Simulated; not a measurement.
The numbers below are computed, except where a source is named.
Species: Rf28+. Configuration: [Kr] 4d10 4f14 5s2 5p(1/2: 2, 3/2: 3) 5d(3/2: 4, 5/2: 5) (not the ground configuration). Code: a radial shooting solver on a logarithmic mesh with Libxc functionals. Model: Dirac Kohn-Sham, relativistic LDA (MacDonald-Vosko exchange, VWN5 correlation), spin-unpolarised, spherical densities, finite nucleus; Fermi nuclear charge, rms radius 5.95 fm (estimated from 0.836 A^(1/3) + 0.57 fm).

Spin-orbit splittings of the eigenvalues, e(l+1/2) - e(l-1/2), with zeta = 2 splitting/(2l+1) and mean radii in bohr:

shell  occ.  splitting (eV)  zeta (eV)  <r> j=l-1/2  <r> j=l+1/2
2p        6            7061       4707      0.03686      0.04880
3p        6            1683       1122       0.1135       0.1347
3d       10           315.1      126.0       0.1152       0.1212
4p        6           470.4      313.6       0.2574       0.2968
4d       10           82.52      33.01       0.2886       0.2995
4f       14           23.88      6.823       0.2788       0.2839
5p        5           141.9      94.58       0.5190       0.5845
5d        9           23.87      9.548       0.6075       0.6249

The calculation behind this took 0.32 s of wall time on one thread (processor not recorded).
